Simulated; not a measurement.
C2H3NSi, SMILES `[C-]#[N+][Si]C` (charge 0, multiplicity 3).

Cartesian coordinates (Å):
```xyz
7

C      2.9716     0.4231     0.1308
N      1.9264    -0.1166     0.2247
Si     0.4514    -0.9922     0.3887
C     -1.1132     0.0272     0.0677
H     -1.1620     0.8478     0.7845
H     -1.9900    -0.6080     0.1855
H     -1.0843     0.4187    -0.9500
```
Charge 0, spin multiplicity 3.

Question: Give the CASSCF energy and the corrected energy for frozen-core fic-MRCISD+Q@CASSCF(2e,2o)/cc-pVTZ // B3LYP-D3(BJ)/def2-TZVP.

Answer: 
- CASSCF energy: -420.8537 Ha (equal to the ROHF energy: a triplet in (2e,2o) is a single configuration, with both active orbitals singly occupied)
- corrected energy: -421.4548 Ha
- weight of the reference: 0.862
